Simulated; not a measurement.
An input meant for the cluster Cu2H⁺ (charge 1, singlet; atoms displaced at random, 0.03 Å in each coordinate).

```yaml
crystal:
  periodic: [false, false, false]
  atoms:
    - {symbol: Cu, position_ang: [-1.165198, -0.028411, 0.103764]}
    - {symbol: Cu, position_ang: [1.027152, -0.396996, -0.582142]}
    - {symbol: H, position_ang: [0.159876, 0.458702, 0.445807]}
basis:
  gaussian: {orbitals: 6-31G}
total_charge: -2
magnetization: {spin_polarized: true, initial_magnetization: 1}
hamiltonian: {xc: {name: HSE06}, pseudopotentials: {relativity: scalar}}
scf: {omitted_lower_state_checks: [starts]}
output: {forces: true}
```

```sh
$ dft run in.yaml --threads 4 --pin off --events-out ev --progress --plain --max-ram 3916MiB
```

Shortened log:

```
Functional definition: HSE06
  name "HSE06"
  cite "Heyd, Scuseria & Ernzerhof, J. Chem. Phys. 118, 8207 (2003) doi:10.1063/1.1564060"
  cite "Krukau, Vydrov, Izmaylov & Scuseria, J. Chem. Phys. 125, 224106 (2006) doi:10.1063/1.2404663"
  cite "Heyd & Scuseria, J. Chem. Phys. 120, 7274 (2004) doi:10.1063/1.1668634"
  cite "Ernzerhof & Perdew, J. Chem. Phys. 109, 3313 (1998) doi:10.1063/1.476928"
  cite "Perdew, Burke & Ernzerhof, Phys. Rev. Lett. 77, 3865 (1996) doi:10.1103/PhysRevLett.77.3865"
  parent pbe
  parameter a = 0.25
  parameter omega = 0.11/bohr
  # The whole range is PBE's own exchange, as in plane waves. The composition of these papers is wPBEh.
  exchange = pbe_x - a*pbe_x_sr(omega) + a*exact_x_sr(omega)
  correlation = pbe_c
these checks for a lower state are left out or cut short: starts
601 factors; integrals over basis functions are off by at most 4.4e-4 eV
50 factors; integrals over basis functions are off by at most 4.1e-5 eV
mean field evaluation 1: about -88507.5497 eV, gradient 4.2e2 eV
mean field evaluation 2: about -89265.3025 eV, gradient 3.9e2 eV
mean field evaluation 4: about -89821.3179 eV, gradient 1.7e2 eV
mean field evaluation 8: about -89874.9078 eV, gradient 5.5e1 eV
mean field evaluation 16: about -89888.5258 eV, gradient 5.9e0 eV
mean field evaluation 32: about -89889.3986 eV, gradient 1.8e-5 eV
a density is far from that of the atoms, so the factors are made again for it
632 factors; integrals over basis functions are off by at most 2.2e-4 eV
64 factors; integrals over basis functions are off by at most 1.3e-6 eV
mean field evaluation 64: about -89889.3986 eV, gradient 1.6e-5 eV
mean field -89889.39861224 eV, -3303.3744697772 hartree, gradient 2.8e-6 eV, S^2 0.780964; 0 other end points of the search recorded, 0 dependent functions left out
the calculation of the forces begins
reference -89889.39863634 eV, -3303.3744706628 hartree; 31, 30 occupied and 29, 30 virtual orbitals, 632 factors
Total energy: -89889.39863634 eV, -3303.3744706628 hartree
Relativity: scalar
Atom 0 at    -1.165198    -0.028411     0.103764 Å, force    -0.170878    -0.535784    -0.548205 eV/Å
Atom 1 at     1.027152    -0.396996    -0.582142 Å, force    -0.805784     0.072401     0.184879 eV/Å
Atom 2 at     0.159876     0.458702     0.445807 Å, force     0.976662     0.463384     0.363326 eV/Å
Dipole moment:     0.050871     0.260412     0.270751 e Å
Checks for a lower state left out: starts
```

Task: Something in this input is off. What?

Result: The charge is far from what the species holds (-2 typed, 1 meant). The run converged. The result belongs to that input, not to the species as meant. The highest occupied level of an anion often lies above zero with these methods, and sets without diffuse functions describe the outer electron poorly.

Timing: the calculation behind this (3 atoms in its input) took 12 s (wall time) on 4 threads of Arm Neoverse N1. The host was shared with other jobs. The program was a development build.
